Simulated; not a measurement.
Reactions of BFH₆SiSn (`F[SiH2][BH][SnH3]`).

Gas-phase electronic energies from the program, PBE0-D4/def2-TZVP geometries. CCSD(T)/CBS adds triple-zeta CCSD(T) − MP2 to the extrapolated MP2 energy (def2 sets, frozen cores). This one scheme is used for every species, atoms too. DFT in def2-TZVPP. Open shells (•) are unrestricted, without spin–orbit coupling. Spin–orbit coupling would lower the free atoms: a little for B, F, Si; strongly for Sn. def2 core potentials past Kr. For Br, Sn outer-core shells are correlated without core-valence functions, so the limit isn't a true one: a few kJ/mol of doubt a bond, and 10 to 20 or more in all where bonds break to atoms. Scalar relativity is left out up to krypton. Each species was taken in one conformer, which may not be the lowest.

```csv
reaction,r2SCAN-D4 (eV)
`F[SiH2][BH][SnH3]` + `O[SiH3]` → `[SiH3][O][SnH3]` + `B[SiH2]F`,-0.29
`F[SiH2][BH][SnH3]` + `[SiH3]CO[SiH2]Cl` → `Cl[SiH2][O][SnH3]` + `F[SiH2]BC[SiH3]`,-1.85
`F[SiH2][BH][SnH3]` + HBr → `[Br][SnH3]` + `B[SiH2]F`,-1.05
`F[SiH2][BH][SnH3]` + NH₃ → `N[BH][SnH3]` + `F[SiH3]`,-1.68
`F[SiH2][BH][SnH3]` → B• + F• + 6 H• + Si• + Sn•,30.09
`F[SiH2][BH][SnH3]` + `BC` → `BCB[SiH2]F` + `[SnH4]`,-0.25
`F[SiH2][BH][SnH3]` + `F[SiH](F)F` → `F[Si](F)(F)[SnH3]` + `B[SiH2]F`,-0.10
`F[SiH2][BH][SnH3]` + `C=CCC[SiH3]` → `F[SiH2]BC[SiH3]` + `C=C[CH2][SnH3]`,-0.64
`F[SiH2][BH][SnH3]` + SiH₄ → `F[SiH2]B[SiH3]` + `[SnH4]`,0.08
`F[SiH2][BH][SnH3]` + H₂ → `B[SiH2]F` + `[SnH4]`,-0.14
```

Give the CCSD(T)/CBS values in the same order. (An estimate is asked.)

The program gave: -0.32, -1.85, -1.05, -1.66, 30.19, -0.16, -0.05, -0.58, 0.19, -0.11 eV.

Largest T1 diagnostic: 0.014, for `N[BH][SnH3]`.

Wall times of runs on species here (2 to 15 atoms): PBE0-D4/def2-TZVPP single point (22 runs), 0.05 to 5.5 s each; r2SCAN-D4/def2-TZVPP single point (22 runs), 0.2 to 8.5 s each; PBE0-D4/def2-TZVP relaxation (22 runs), 0.15 s to 3.7 min each; PBE0-D4/def2-TZVP vibrational analysis (18 runs), 0.15 s to 13 min each; CCSD(T)/def2-TZVPP single point (22 runs), 0.1 s to 14 min each. They ran on 2 to 4 threads of various AMD EPYC, Arm Neoverse and Intel Xeon processors (where recorded). Some hosts were shared with other jobs. The program was a development build.
